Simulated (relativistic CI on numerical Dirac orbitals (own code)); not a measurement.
Computed by Dirac-Coulomb-Breit CI, KLI orbitals optimised for each configuration, model QED (radiative potential, 1s self-energy scaled to tabulated hydrogen-like ionisation energies), unscaled Slater integrals (own radial code, finite nucleus).

The strongest absorption lines from the ground level of an ion, among the configurations computed and to levels below about 24000 eV (vacuum wavelength in Å, gf): 0.5176 (0.037), 0.5218 (0.025), 0.5711 (0.084), 0.5812 (0.063), 0.7349 (0.29), 0.7765 (0.27), 3.7876 (0.34), 49.065 (0.011).

Task: Which ion is it?
A. Hf69+
B. Rn83+
C. Au76+
D. Fm97+

Result: B. Rn83+ has 3 electrons and the ground level 2s 2S_1/2; the strongest line goes to 2p 2P°_3/2. The pattern of lines fixes the number of electrons, and along that sequence the line energies rise steadily with the charge (about as its square where n changes within one kind of shell, about linearly where n is kept but much faster in heavy ions where fine structure, which grows about as Z⁴, sets the gap, and irregularly where shells cross), which fixes Z. Configurations outside the model, such as inner-shell arrays, can give stronger lines. At this charge energies of transitions that change n are usually good to better than 1 %, and those within a shell (Δn = 0) to a few per cent.

Timing: the run behind this took 1.2 s of wall time on one thread (processor not recorded).
